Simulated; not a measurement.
**Abstraction of H: C3H6 + CIF2 → C3H5 + CHF2I**

Species: C3H6 (propene) `C=CC`, singlet; CIF2 `F[C](F)I`, doublet; C3H5 `C=[C]C`, doublet; CHF2I `FC(F)I`, singlet. A radical takes H: the energy is the difference in strength between two C–H bonds in different surroundings.

Shapes, held fixed at every level: PBE0-D4/def2-TZVP. Programs: an electronic-structure code. The zero-point and thermal change to 298 K, harmonic and unscaled (PBE0-D4/def2-TZVP), is -2.7 kJ/mol.

```
                level                    kind  ΔH(298 K) (kJ/mol)
        HF/def2-TZVPP            Hartree–Fock               +23.8
     SPW92/def2-TZVPP                     LDA               +42.1
  B3LYP-D4/def2-TZVPP           global hybrid               +39.7
r2SCAN0-D4/def2-TZVPP           global hybrid               +35.2
   wB97M-V/def2-TZVPP  range-separated hybrid               +38.2
   wB97X-V/def2-TZVPP  range-separated hybrid               +41.3
    B2PLYP/def2-TZVPP           double hybrid               +39.7
```

B2PLYP/def2-TZVPP gives ΔH(298 K) = +39.7 kJ/mol; the levels span +23.8 to +42.1. The median of the levels is +39.7. No measured value is set beside it here. Spin contamination: C3H5 (⟨S²⟩ up to 0.91). Open shells run unrestricted unless RO is named. For atoms past krypton def2 sets carry core potentials with scalar relativity. Correlated rows may include outer-core shells of I, which these sets cover unevenly.

Timing: 32 timed runs behind this (inputs of 4 to 9 atoms) needed 0.6 s to 2.5 min of wall time each (median 3.7 s), on 2 threads (processor not recorded). Of these: B3LYP-D4/def2-TZVPP single point (4 runs), 1.4 to 2.9 s each; PBE0-D4/def2-TZVP vibrational analysis (4 runs), 38 to 58 s each. This isn't a like-for-like benchmark. The program was a development build.
